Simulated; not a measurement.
The mean radii <r> (bohr) of the occupied orbitals of an atom or ion are listed with their occupations. All-electron calculation, non-relativistic Kohn-Sham, PBE, spin-polarised, spherical densities, point nucleus. Program: a radial shooting solver on a logarithmic mesh with Libxc functionals.

| orbital | occ. | <r> |
|---|---|---|
| 1s | 2 | 0.01662 |
| 2s | 2 | 0.06959 |
| 2p | 6 | 0.05869 |
| 3s | 2 | 0.1734 |
| 3p | 6 | 0.1645 |
| 3d | 10 | 0.1426 |
| 4s | 2 | 0.3708 |
| 4p | 6 | 0.3705 |
| 4d | 10 | 0.3672 |
| 4f | 14 | 0.3553 |
| 5s | 2 | 0.7638 |
| 5p | 6 | 0.7949 |
| 5d | 10 | 0.8746 |
| 6s | 2 | 1.490 |

Name the element and its charge. Open shells, if any, are filled with parallel spins first.

Answer. Z = 91, protactinium, charge +11: Pa11+ in [Hg]. The 1s radius gives Z: for a bare nucleus <r> = 1.5/Z, 0.01648 bohr for Z = 91, and screening makes it slightly larger (0.01662 here). The occupations add up to 80, and the charge is Z minus that.

Time and hardware: the run behind this took 0.46 s of wall time on one thread (processor not recorded).
